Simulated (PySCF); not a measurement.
## `c1[nH]c2ccc(C)cc2c1`, C$_{9}$H$_{9}$N

Molfile (atoms numbered from 1):
```
C9H9N
     RDKit          3D

 19 20  0  0  0  0  0  0  0  0999 V2000
    2.9859   -0.3613    0.3243 C   0  0  0  0  0  0  0  0  0  0  0  0
    1.5301   -0.0928    0.0658 C   0  0  0  0  0  0  0  0  0  0  0  0
    1.1564    0.9272   -0.8409 C   0  0  0  0  0  0  0  0  0  0  0  0
   -0.1689    1.2404   -1.0985 C   0  0  0  0  0  0  0  0  0  0  0  0
   -1.1501    0.5062   -0.4262 C   0  0  0  0  0  0  0  0  0  0  0  0
   -2.5194    0.5822   -0.4766 N   0  0  0  0  0  0  0  0  0  0  0  0
   -3.0586   -0.3579    0.3666 C   0  0  0  0  0  0  0  0  0  0  0  0
   -2.0518   -1.0602    0.9782 C   0  0  0  0  0  0  0  0  0  0  0  0
   -0.8145   -0.5266    0.4882 C   0  0  0  0  0  0  0  0  0  0  0  0
    0.5404   -0.8147    0.7229 C   0  0  0  0  0  0  0  0  0  0  0  0
    3.4115    0.3783    1.0238 H   0  0  0  0  0  0  0  0  0  0  0  0
    3.1392   -1.3569    0.7655 H   0  0  0  0  0  0  0  0  0  0  0  0
    3.5777   -0.3068   -0.6024 H   0  0  0  0  0  0  0  0  0  0  0  0
    1.9429    1.4856   -1.3566 H   0  0  0  0  0  0  0  0  0  0  0  0
   -0.4322    2.0308   -1.8058 H   0  0  0  0  0  0  0  0  0  0  0  0
   -3.0474    1.2270   -1.0455 H   0  0  0  0  0  0  0  0  0  0  0  0
   -4.1380   -0.4564    0.4690 H   0  0  0  0  0  0  0  0  0  0  0  0
   -2.1801   -1.8663    1.6974 H   0  0  0  0  0  0  0  0  0  0  0  0
    0.8166   -1.6092    1.4221 H   0  0  0  0  0  0  0  0  0  0  0  0
  1  2  1  0
  2  3  2  0
  3  4  1  0
  4  5  2  0
  5  6  1  0
  6  7  1  0
  7  8  2  0
  8  9  1  0
  9 10  2  0
 10  2  1  0
  9  5  1  0
  1 11  1  0
  1 12  1  0
  1 13  1  0
  3 14  1  0
  4 15  1  0
  6 16  1  0
  7 17  1  0
  8 18  1  0
 10 19  1  0
M  END
```

Level of theory: quadratic response CAM-B3LYP/aug-cc-pVDZ first hyperpolarisability, Taylor convention, gas phase in PySCF 2.14.0. Geometry: PBE0-D3(BJ)/def2-SVP.

**Question.** Give β for the processes computed.

**Answer.** In 10⁻³⁰ esu, Taylor convention; the vector part is βᵢ = ⅓ Σⱼ (βᵢⱼⱼ + βⱼᵢⱼ + βⱼⱼᵢ); β∥ is 3/5 of the vector part along the dipole, the dipole points from − to +:
| process | λ (nm) | β vector norm | β∥ | β HRS | depolarisation ratio |
| --- | --- | --- | --- | --- | --- |
| static β(0;0,0) | ∞ | 0.62 | 0.35 | 0.34 | 2.70 |
| second harmonic β(−2ω;ω,ω) | 1907 | 0.65 | 0.37 | 0.37 | 2.59 |
| Pockels β(−ω;ω,0) | 1907 | 0.63 | 0.36 | – | – |
| second harmonic β(−2ω;ω,ω) | 1064 | 0.72 | 0.41 | 0.43 | 2.31 |
| Pockels β(−ω;ω,0) | 1064 | 0.65 | 0.37 | – | – |

**Question.** Which lowest excitations, dipole and polarisabilities go with it?

**Answer.** S1 4.85 eV (f = 0.033); S2 4.98 eV (f = 0.114); S3 5.06 eV (f = 0.004); dipole 1.84 D; isotropic α 115.9 au static, 116.4 au at 1907 nm, 117.6 au at 1064 nm, 118.0 au at 953.5 nm, 123.5 au at 532 nm.

Cost: the PySCF run behind this (19 atoms in its input) took 2.3 min of wall time on one thread of Arm Neoverse V1, with a peak memory of 1.4 GiB. The host was shared, so the time is rough.
